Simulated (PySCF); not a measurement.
Intended: C4H9B (SMILES C=CCBC), singlet, geometry from GFN2-xTB, CASSCF(10,8)/STO-3G in PySCF.

The PySCF input:
```python
from pyscf import gto, scf, mcscf
import numpy

mol = gto.M(
    atom='''
B    -0.34534845    0.92490459    0.79565116
C     0.42838477   -0.34815975    0.27007509
C    -0.41915859   -1.36306632   -0.42564819
C    -0.27480099   -1.72001943   -1.68851839
H     0.85235962   -0.81635926    1.16815313
H     1.27884591   -0.08366778   -0.36232682
H    -1.20982503   -1.79745752    0.17288548
H     0.50055676   -1.30189980   -2.31050391
H    -0.92067516   -2.44259787   -2.15799800
H    -1.49696067    0.86806634    1.01039215
C     0.42225172    2.27137875    1.04740003
H     0.14433768    2.73588389    1.99205490
H     0.13206105    2.98479136    0.27454956
H     1.50598069    2.18791811    1.01468646
''',
    basis='sto-3g',
    verbose=3,
)

mf = scf.RHF(mol)
mf.kernel()
mc = mcscf.CASSCF(mf, 8, 11)
mc.fix_spin_(ss=0.0)
mc.kernel()
occ = numpy.linalg.eigvalsh(mc.fcisolver.make_rdm1(mc.ci, mc.ncas, mc.nelecas))[::-1]
ss = mc.fcisolver.spin_square(mc.ci, mc.ncas, mc.nelecas)[0]
print('natural occupations', occ.round(4), ' <S^2>', round(ss, 4))
```

What the program printed (banner, timings and long lists left out):

```
converged SCF energy = -179.196219466594
Traceback (most recent call last):
  File "input.py", line 29, in <module>
  File "site-packages/pyscf/mcscf/mc1step.py", line 870, in kernel
  File "site-packages/pyscf/mcscf/casci.py", line 875, in check_sanity
  File "site-packages/pyscf/mcscf/casci.py", line 825, in ncore
AssertionError
```

Diagnose this run.

The active electrons leave an odd number for the core. The run stops with an error: `AssertionError`. Mend: 10 active electrons.
```diff
 mf.kernel()
-mc = mcscf.CASSCF(mf, 8, 11)
+mc = mcscf.CASSCF(mf, 8, 10)
 mc.fix_spin_(ss=0.0)
```
The mended run converges to -179.27132 Eh.
